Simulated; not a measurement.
`[CH3][AlH][SiH2]C` + H₂O → `C[SiH2][AlH][OH]` + CH₄ at 500 K and 1 bar (formal hydrolysis of the Al–C bond).

Gas-phase electronic energies from the program, PBE0-D4/def2-TZVP geometries. CCSD(T)/CBS adds triple-zeta CCSD(T) − MP2 to the extrapolated MP2 energy (def2 sets, frozen cores). This one scheme is used for every species. Each species was taken in one conformer, which may not be the lowest.

```csv
species,CCSD(T)/CBS energy (Eh),H − E (kJ/mol),S (J/(mol·K))
`[CH3][AlH][SiH2]C`,-612.61439,307.1,473.2
H₂O,-76.37941,73.2,206.3
`C[SiH2][AlH][OH]`,-648.58826,246.2,436.7
CH₄,-40.46206,135.6,206.8
```

H − E and S are ideal-gas, rigid-rotor, harmonic terms from PBE0-D4/def2-TZVP, for one conformer and one mirror image of each species. 1 Eh = 2625.50 kJ/mol, R = 8.31446 J/(mol·K).

Question: By hand: ΔE, ΔH, ΔS and ΔG.

Answer: ΔE = (-648.58826) + (-40.46206) − (-612.61439) − (-76.37941) = -0.05652 Eh = -148.4 kJ/mol. Δ(H − E) = 246.2 + 135.6 − 307.1 − 73.2 = 1.5, so ΔH = -146.9 kJ/mol. ΔS = 436.7 + 206.8 − 473.2 − 206.3 = -36.0 J/(mol·K). ΔG = -146.9 − 500 × (-36.0)/1000 = -128.9 kJ/mol.

Question: By hand: the equilibrium constant, and the temperature at which ΔG would vanish if ΔH and ΔS stayed fixed.

Answer: log₁₀ K = −ΔG/(RT ln 10) = 13.5. ΔG = 0 at ΔH/ΔS = 4081 K, far beyond where these terms or the molecules hold.

ΔH outweighs TΔS. A doubt of 5 kJ/mol in ΔE shifts log₁₀ K by 0.5 here. Other conformers and mirror images would add mixing entropy, several J/(mol·K) or more a flexible species. Modes under 60 cm⁻¹, often nearly free rotors, make the harmonic entropy too high. These are equilibria of isolated gas molecules and say nothing of rates. Largest T1 diagnostic: 0.012 (customary marks: 0.02 for closed shells, 0.045 for open ones).

Wall-clock times of runs on species here (3 to 13 atoms): PBE0-D4/def2-TZVP relaxation (4 runs), 0.8 to 29 s each; PBE0-D4/def2-TZVP vibrational analysis (4 runs), 0.8 s to 2.6 min each. They ran on 2 to 4 threads of Arm Neoverse V1 or Intel Xeon Platinum 8488C (where recorded). Some hosts were shared, so the times are rough. The program was a development build.
